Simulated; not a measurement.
Results of a calculation; reference values are marked as such.
Q: Coulomb parameter of the 5f shell of the einsteinium ion Es+ in the model configuration [Rn] 5f10 7s1 7p1, as a second difference U = [E(n + 1) + E(n - 1) - 2 E(n)] / (1)^2 with all orbitals relaxed. "Bare": the charge of the atom changes with n. "Screened": the 7p shell takes up the change at fixed total charge, which measures U(5f,5f) + U(7p,7p) - 2 U(5f,7p). Code: a radial shooting solver on a logarithmic mesh with Libxc functionals. Model: scalar-relativistic Kohn-Sham, PBEsol, spin-unpolarised, spherical densities, finite nucleus; Fermi nuclear charge, rms radius 5.85 fm (estimated from 0.836 A^(1/3) + 0.57 fm). Estimate both.

A: U(bare) = 13.456 eV, U(screened by 7p) = 6.157 eV, against the Slater integral F0(5f,5f) = 22.590 eV with frozen orbitals.

Timing: 5 timed runs behind this took 0.14 to 0.15 s of wall time each (median 0.14 s), on one thread (processor not recorded).
